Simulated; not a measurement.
Charge is removed step by step from the 3s level of P2+, starting from [Ne] 3s2 3p1. Calculated with a radial shooting solver on a logarithmic mesh with Libxc functionals: non-relativistic Kohn-Sham, r2SCAN, spin-unpolarised, spherical densities, point nucleus; meta-GGA in the generalised Kohn-Sham scheme. At the starting occupation the eigenvalue is -34.270 eV. Estimate the energy to remove one whole electron from this level, the eigenvalue at the end, and how far E(n) bends from a straight line.

Answer. Delta-SCF 40.218 eV; final eigenvalue -46.228 eV; the deviation from the straight line is -1.497 eV at 0.5 electron removed, the largest on the grid computed. Slater's transition state (half an electron removed) gives 40.201 eV. Integrating minus the eigenvalue over the occupation (Janak's theorem) gives 40.218 eV. The mean slope of the eigenvalue, de/dn, is 12.0 eV per electron.

Run times: 9 timed runs behind this needed 0.05 to 0.06 s of wall time each (median 0.05 s), on one thread (processor not recorded).
